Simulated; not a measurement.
Neutral californium inside a hard spherical wall (all orbitals vanish at R), configuration held at [Rn] 5f10 7s2 and not refilled when levels cross. Method: scalar-relativistic Kohn-Sham, LDA (Slater exchange, Perdew-Wang correlation), spin-polarised, spherical densities, finite nucleus; open shells are filled with parallel spins first (spin-orbit coupling, left out, can overturn this in heavy ions); Fermi nuclear charge, rms radius 5.84 fm (estimated from 0.836 A^(1/3) + 0.57 fm); computed with a radial shooting solver on a logarithmic mesh with Libxc functionals. Eigenvalues in eV for spin up, with the zero of energy where the potential of the charges vanishes at infinity; a dash marks a level that is unbound or too diffuse for the functional's potential to be trusted. A positive occupied level is held by the wall or, in an anion where self-interaction has pushed it up, behind a barrier. The pressure on the wall is -dE/dV.

R (bohr)  E (hartree)  kinetic (hartree)    e(6s)    e(6p)   e(5f)   e(7s)  e(6d, empty)  e(7p, empty)  pressure (GPa)
free      -32897.1622          39751.004  -57.220  -24.993  -5.149  -4.255        -1.101        -0.959               0
20        -32897.1622          39751.004  -57.220  -24.993  -5.149  -4.255        -1.101        -0.958        < 0.0001
12        -32897.1620          39751.007  -57.200  -24.974  -5.130  -4.240        -1.072        -0.844         0.00344
8         -32897.1499          39751.105  -56.723  -24.504  -4.659  -3.793        -0.543         0.344           0.447
7         -32897.1290          39751.235  -56.232  -24.027  -4.174  -3.240         0.005         1.513            1.57
6         -32897.0720          39751.535  -55.330  -23.167  -3.278  -2.016         1.067         3.884            5.93
4         -32896.3249          39754.923  -49.812  -18.065   2.454   9.241         8.523        22.517             159
3.5       -32895.4937          39758.605  -45.873  -14.265   6.781  19.272        14.328        37.313             467
2.5       -32888.0960          39788.673  -24.384   10.028  31.144  85.869        50.210        123.76            6610
2         -32871.0519          39851.069   10.618   54.626  66.579  200.68        112.52        260.28           35200

Run times: 10 timed runs behind this took 0.38 to 0.5 s of wall time each (median 0.44 s), on one thread of Arm Neoverse N1. The hosts were shared with other jobs, which can slow a run.
